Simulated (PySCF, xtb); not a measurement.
B(H)3(MeCN) (C2H6BN), SMILES B.CC#N (of its parts, which are bonded in the computed structure), neutral, multiplicity 1.

Harmonic wavenumbers (cm⁻¹) from GFN2-xTB (xtb) at its own minimum, in rising order: 17, 157, 157, 330, 330, 704, 850, 851, 1008, 1008, 1076, 1105, 1177, 1178, 1372, 1421, 1421, 2379, 2420, 2421, 2441, 3001, 3001, 3008.

### Question
What does PySCF with ωB97X-D3(BJ)/def2-SVP give at its own minimum? (Estimate from the structure and the level; the computed values follow.)

### Answer
23, 170, 170, 431, 431, 560, 920, 920, 1004, 1048, 1048, 1157, 1157, 1159, 1399, 1449, 1449, 2439, 2516, 2530, 2530, 3090, 3201, 3201. Paired by order, the mean absolute difference is 67 cm⁻¹ and the zero-point energies are 46.9 and 48.6 kcal/mol.
